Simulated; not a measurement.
The numbers below are computed, except where a source is named.
La, 57 electrons, occupied as [Xe] 5d1 6s2.

Level of theory: non-relativistic Kohn-Sham, PBE, spin-polarised, spherical densities, point nucleus; open shells are filled with parallel spins first (spin-orbit coupling, left out, can overturn this in heavy ions); relativity is left out, which matters for an element this heavy (a radial shooting solver on a logarithmic mesh with Libxc functionals).

Energy parts (eV):
| part | energy |
|---|---|
| total | -223767.93 |
| kinetic | 223693.28 |
| electron-nucleus | -529606.86 |
| Hartree | 87493.05 |
| exchange-correlation | -5347.40 |

Orbitals (lengths in bohr, moments of r in powers of bohr; <r^-3> diverges for s and p1/2):
orbital,occ.,eigenvalue (eV),<r^-3>
1s down,1,-36924.57,-
1s up,1,-36924.57,-
2s up,1,-5714.152,-
2s down,1,-5714.120,-
2p up,3,-5398.360,6177
2p down,3,-5398.337,6177
3s up,1,-1221.763,-
3s down,1,-1221.749,-
3p up,3,-1086.000,1198
3p down,3,-1085.984,1198
3d up,5,-833.2457,198.7
3d down,5,-833.2213,198.7
4s up,1,-245.6214,-
4s down,1,-245.5816,-
4p up,3,-195.4169,254.9
4p down,3,-195.3789,254.9
4d up,5,-107.6905,34.85
4d down,5,-107.6507,34.85
5s up,1,-36.1036,-
5s down,1,-35.7409,-
5p up,3,-22.5558,37.35
5p down,3,-22.1100,37.84
5d up,1,-3.9558,2.470
6s up,1,-3.5887,-
5d down,0,-3.4544,2.425
6s down,1,-3.3348,-

The highest occupied level is 6s down at -3.335 eV. The configuration is held as typed, so some empty levels lie below it. The spin density at the nucleus is -0.1142 e/bohr^3 (1s 0.0007, 2s -0.0296, 3s -0.0151, 4s 0.0615, 5s -0.5284, 6s 0.3967). Spin moment in Bohr magnetons: 1. Summed over all electrons, <r^2> = 99.15 bohr^2, which gives a Langevin (diamagnetic) susceptibility term of -78.5 x 10^-6 cm^3/mol. The electron density at the nucleus is 1.312e+05 e/bohr^3. The density falls to 0.001 e/bohr^3 at r = 5.54 bohr.

Run time: the calculation behind this took 0.29 s of wall time on one thread (processor not recorded).
